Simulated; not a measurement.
Reactions of `C[SeH]`.

Program: an electronic-structure code. Geometries: PBE0-D4/def2-TZVP. ΔE: electronic, gas phase. CBS: MP2 limit from def2 TZ/QZ plus the TZ coupled-cluster correction, frozen cores. This one scheme is used for every species. For Se outer-core shells are correlated without core-valence functions, which leaves a few kJ/mol of doubt a bond. Scalar relativity is left out up to krypton. Each species was taken in one conformer, which may not be the lowest.

**Question.** Order these by ΔE at CCSD(T)/CBS, lowest first. (An estimate is asked.)
A. `C[SeH]` + `B1CN1` → `CN1BC1` + H₂Se
B. `C[SeH]` + `OCF` → `OC(F)[SeH]` + CH₄
C. `C[SeH]` + `N[SiH2][AlH2]` → `N[SiH2][AlH][SeH]` + CH₄
D. `C[SeH]` + `CO[Si](C)(O)F` → `CO[Si](C)(F)[SeH]` + CH₃OH
E. `C[SeH]` + `O[SiH](O)F` → `CO[SiH](O)F` + H₂Se
F. `C[SeH]` + `[F][Al]([SiH3])[Cl]` → `C[Se][Al]([F])[Cl]` + SiH₄
G. `C[SeH]` + `CO[SiH3]` → `CO[SiH2][SeH]` + CH₄

**Answer.** C (-45.3 kcal/mol), G (-29.4 kcal/mol), F (-25.4 kcal/mol), B (-2.5 kcal/mol), A (+1.6 kcal/mol), E (+12.2 kcal/mol), D (+25.4 kcal/mol).

Largest T1 diagnostic: 0.013, for `B1CN1`.

Wall times of runs on species here: PBE0-D4/def2-TZVP vibrational analysis (16 runs), 1.7 s to 5.5 min each. They ran on 2 to 4 threads of various AMD EPYC, Arm Neoverse and Intel Xeon processors (where recorded). Some shared hosts; development build.
